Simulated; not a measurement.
Program: an electronic-structure code.

The input (input.yaml):

```yaml
crystal:
  periodic: [false, false, false]
  atoms:
    - { symbol: Ga, position_ang: [-0.033514, -0.226672, -0.002489] }
    - { symbol: H, position_ang: [0.133913, -0.531244, 1.517894] }
    - { symbol: C, position_ang: [1.663904, 0.169326, -1.048715] }
    - { symbol: H, position_ang: [2.521786, 0.573364, -0.708219] }
    - { symbol: H, position_ang: [1.945735, -0.911448, -1.382162] }
    - { symbol: H, position_ang: [1.317359, 0.74102, -1.911315] }
    - { symbol: "N", position_ang: [-1.502763, 0.260916, -0.944337] }
    - { symbol: H, position_ang: [-2.437417, 0.203025, -0.519391] }
    - { symbol: H, position_ang: [-1.638011, 0.416463, -1.914384] }
basis:
  gaussian: { orbitals: def2-SVP }
hamiltonian:
  xc: hf
md:
  timestep: 0.5
  n_steps: 25
  ensemble: berendsen
  temperature: 100.0
  initial_velocities: maxwell_boltzmann
  seed: 85823
  friction: 0.005
```

Run as:

```bash
$ dft run input.yaml --threads 1 --pin off --max-ram 2048MiB --backend cpu --events-out ev --progress --plain --runs-dir out
```

Q: What does the program answer?

A: The program refused the input.

```
Error: YAML parse error: error: line 20 column 13: unknown variant `berendsen`, expected one of nve, nve_milne, nvt_langevin, nvt_nose_hoover, npt_langevin
  --> <input>:20:13
   |
18 |   timestep: 0.5
19 |   n_steps: 25
20 |   ensemble: berendsen
   |             ^ unknown variant `berendsen`, expected one of nve, nve_milne, nvt_langevin, nvt_nose_hoover, npt_langevin
21 |   temperature: 100.0
22 |   initial_velocities: maxwell_boltzmann
```

The run behind this (9 atoms in its input) lasted 0.02 s of wall time on one thread of Arm Neoverse V1. The host was shared with other jobs. The program was a development build.
